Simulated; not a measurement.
Program: an electronic-structure code.

input.yaml

```yaml
crystal:
  periodic: [false, false, false]
  atoms:
    - { symbol: C, position_ang: [-0.079392, 0.825632, 0.005652] }
    - { symbol: B, position_ang: [0.09843, -0.750879, 0.329624] }
    - { symbol: O, position_ang: [1.281593, -1.354228, 0.622006] }
    - { symbol: Cl, position_ang: [-1.225026, -1.908259, 0.073173] }
    - { symbol: H, position_ang: [-0.066619, 1.013597, -1.111498] }
    - { symbol: H, position_ang: [-1.060043, 1.112201, 0.340308] }
    - { symbol: H, position_ang: [0.680177, 1.44515, 0.47874] }
magnetization:
  spin_polarized: true
  initial_magnetization: 1
basis:
  gaussian: { orbitals: STO-3G }
hamiltonian:
  xc: r2scan
md:
  timestep: 10.0
  n_steps: 25
  ensemble: nvt_nose_hoover
  temperature: 100.0
  initial_velocities: maxwell_boltzmann
  seed: 553450
  masses: [{ species: H, mass: 10.0 }]
```

Command:

```bash
$ dft run input.yaml --threads 1 --pin off --max-ram 2048MiB --backend cpu --events-out ev --progress --plain --runs-dir out
```

**Question.** What happens when this is run, and what is wrong with the input?

**Answer.** The time step is many times too long. The program accepted the input, but its numbers aren't properties of this system. The run was cut off at its time limit.

```
md step     0: t =     0.00 fs  T =   100.0 K  F+E_penalty+E_count = -16145.50905839 eV  E_kin = 0.064630 eV  conserved = -16145.44442839 eV  (34 SCF iters)
md step     1: t =    10.00 fs  T =   908.9 K  F+E_penalty+E_count = -16144.88866661 eV  E_kin = 0.587452 eV  conserved = -16144.28896310 eV  (36 SCF iters)
md step     2: t =    20.00 fs  T = 19939.7 K  F+E_penalty+E_count = -16131.34456771 eV  E_kin = 12.887056 eV  conserved = -16103.35111117 eV  (56 SCF iters)
md step     3: t =    30.00 fs  T = 27987.9 K  F+E_penalty+E_count = -16126.65280044 eV  E_kin = 18.088566 eV  conserved = -16024.29493675 eV  (72 SCF iters)
md step     4: t =    40.00 fs  T =   385.6 K  F+E_penalty+E_count = -15763.42112593 eV  E_kin = 0.249230 eV  conserved = 71145.09192530 eV  (66 SCF iters)
Error: SIGTERM received: run cancelled behind 117 evaluations of the mean field
```

The r2SCAN/STO-3G dynamics run behind this (7 atoms in its input) was stopped at its time limit after 90 s of wall time on one thread of Arm Neoverse N1, with a peak memory of 0.14 GiB. The host was shared with other jobs. The program was a development build.
